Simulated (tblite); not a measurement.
Species: C5H6NO2S (charge -1).
Z-matrix (Å and degrees, GFN2-xTB geometry), rows numbered from 1:
```
C 
N   1  1.2801
C   2  1.3564  1  124.33
C   3  1.3517  2  123.46  1  -144.94
C   4  1.4515  3  121.03  2     7.44
O   5  1.2287  4  122.57  3  -171.46
S   5  1.7254  4  112.83  3     8.44
O   3  1.3903  2  111.85  1    41.47
C   8  1.3979  3  117.76  2   169.94
H   1  1.0893  2  124.05  3    23.59
H   1  1.0787  2  117.78  3  -166.82
H   4  1.0804  3  122.38  2  -168.77
H   9  1.0915  8  106.00  3  -178.86
H   9  1.0964  8  111.69  3    62.16
H   9  1.0962  8  111.69  3   -59.87
```

Calculated harmonic vibrations of the isolated species, GFN2-xTB (tblite), most abundant isotopes, no scaling. Errors from tens to a few hundred cm⁻¹ against measured bands are possible. One conformer, not necessarily the lowest.

Harmonic wavenumbers (cm⁻¹): 57.0, 91.3, 161.4, 171.8, 207.4, 245.1, 258.7, 292.3, 371.0, 437.0, 478.6, 550.5, 586.1, 631.7, 640.7, 724.1, 760.5, 783.8, 892.6, 1054.1, 1102.5, 1125.8, 1129.1, 1156.5, 1170.3, 1299.6, 1400.2, 1434.0, 1473.0, 1497.8, 1599.3, 1601.1, 1628.7, 2902.8, 2923.4, 2924.8, 2987.8, 3065.0, 3075.2.

A = 2113, B = 1122, C = 743.8 MHz; mass 144.012 u (most abundant isotopes); point group C1, symmetry number 1.

Question: What is the zero-point energy?

Answer: Half the sum of the wavenumbers: 22446 cm⁻¹ = 64.18 kcal/mol.

Question: Entropy at 298.15 K, 1 bar (ideal gas, RRHO, classical rotation)?

Answer: Translation 40.83, rotation 29.59, vibration 25.87: S = 96.3 cal/(mol K).

Question: And Cp and H(298.15 K) − H(0)?

Answer: Cp = 35.94 cal/(mol K), of which vibrations give 27.99 (their classical limit is 39 R = 77.5); H(298.15 K) − H(0) = 6.61 kcal/mol without the zero-point energy, 4.24 from vibrations.

Question: What must be added to the electronic energy to get the Gibbs energy at 298.15 K and 1 bar?

Answer: ZPE + [H(298.15 K) − H(0)] − T·S = 64.18 + 6.61 − 28.71 = 42.08 kcal/mol.

Question: Which modes carry the vibrational entropy at 298.15 K?

Answer: 57.0 cm⁻¹: 4.56; 91.3 cm⁻¹: 3.63; 161.4 cm⁻¹: 2.53; 171.8 cm⁻¹: 2.42; 207.4 cm⁻¹: 2.07; 245.1 cm⁻¹: 1.77 cal/(mol K); the other 33 give 8.90 together.

Question: Blend soft modes into free rotors: weight 1/[1 + (100 cm⁻¹/ν̃)⁴] for the oscillator and the rest for a rotor with moment μB/(μ + B), μ = h/(8π²ν), B = 10⁻⁴⁴ kg m². What vibrational entropy results?

Answer: 24.42 cal/(mol K) in place of 25.87, which changes −T·S at 298.15 K by +0.43 kcal/mol.

Hindered rotation and anharmonicity are outside this model. Other conformers, if any are populated, would add a mixing term that is left out. The structure is chiral; the term R ln 2 for an equal mix with its mirror image is left out.

Time and hardware: the GFN2-xTB harmonic vibrations run behind this (15 atoms in its input) needed 0.56 s (wall time) on one thread of Arm Neoverse V1. The host was shared with other jobs, which can slow a run.
